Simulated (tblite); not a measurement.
C7H9P.
Z-matrix (Å and degrees, GFN2-xTB geometry), rows numbered from 1:
```
C 
C   1  1.3287
C   2  1.4488  1  125.92
C   3  1.3586  2  122.83  1  -178.41
P   4  1.7971  3  112.11  2   175.13
C   5  1.8233  4   89.08  3     7.47
C   6  1.4914  5  122.75  4   177.70
C   6  1.3452  5  110.58  4    -6.93
H   1  1.0765  2  121.43  3   179.79
H   1  1.0763  2  122.61  3    -0.00
H   2  1.0835  1  119.51  3  -179.68
H   4  1.0773  3  124.68  2     2.28
H   5  1.3980  4   97.08  3   103.17
H   7  1.0883  6  110.64  5  -178.11
H   7  1.0899  6  110.27  5    61.65
H   7  1.0895  6  110.72  5   -57.32
H   8  1.0778  3  121.82  2     1.24
```

All values are computed: GFN2-xTB (tblite) harmonic vibrations without scaling, gas phase. Against measured fundamentals such values can be off by several per cent, at times by over 20. Modes of hydrogen on phosphorus can be 10 to 20 % off. One conformer, not necessarily the lowest.

Harmonic wavenumbers (cm⁻¹): 56.5, 65.0, 169.0, 183.8, 212.6, 300.5, 341.6, 420.8, 471.1, 503.3, 561.7, 657.7, 678.6, 700.6, 738.1, 790.4, 834.4, 845.7, 886.7, 935.1, 996.7, 1008.2, 1023.4, 1033.3, 1118.3, 1141.0, 1218.5, 1295.6, 1355.1, 1398.9, 1413.4, 1471.3, 1476.0, 1520.0, 1610.7, 1666.2, 2246.0, 2996.1, 3011.3, 3026.5, 3046.5, 3096.1, 3096.6, 3111.3, 3133.6.

A = 3262, B = 1211, C = 894.1 MHz; mass 124.044 u (most abundant isotopes); point group C1, symmetry number 1.

Q: Zero-point energy?

A: ½Σν̃ = 28932 cm⁻¹ = 346.10 kJ/mol.

Q: Give the ideal-gas entropy at 298.15 K and 1 bar in the rigid-rotor, harmonic-oscillator model (classical rotation).

A: Translation 168.98, rotation 120.92, vibration 99.50: S = 389.4 J/(mol K).

Q: And Cp and H(298.15 K) − H(0)?

A: Cp = 146.29 J/(mol K), of which vibrations give 113.03 (their classical limit is 45 R = 374.2); H(298.15 K) − H(0) = 26.02 kJ/mol without the zero-point energy, 16.10 from vibrations.

Q: How do the functions run with temperature in this model?

A: 
```csv
T (K),S (J/(mol K)),Cp (J/(mol K)),H − H(0) (kJ/mol),G − H(0) (kJ/mol),ln q(vib)
50,240.7,49.8,2.00,-10.03,0.40
100,280.9,68.3,4.96,-23.13,1.32
373.15,425.4,175.4,38.10,-120.65,7.12
500,482.8,217.0,63.10,-178.30,9.95
750,582.4,273.7,125.01,-311.81,15.45
1000,666.5,310.1,198.30,-468.22,20.61
```

q(vib) and H(0) count from the zero-point level.

Q: Blend soft modes into free rotors: weight 1/[1 + (100 cm⁻¹/ν̃)⁴] for the oscillator and the rest for a rotor with moment μB/(μ + B), μ = h/(8π²ν), B = 10⁻⁴⁴ kg m². What vibrational entropy results?

A: 91.52 J/(mol K) in place of 99.50, which changes −T·S at 298.15 K by +2.38 kJ/mol.

Hindered rotation and anharmonicity are outside this model. Other conformers, if any are populated, would add a mixing term that is left out. The structure is chiral; the term R ln 2 for an equal mix with its mirror image is left out.

Time and hardware: the GFN2-xTB harmonic vibrations run behind this (17 atoms in its input) took 0.51 s of wall time on one thread of AMD EPYC 9R14, with a peak memory of 0.18 GiB. The host was shared with other jobs.
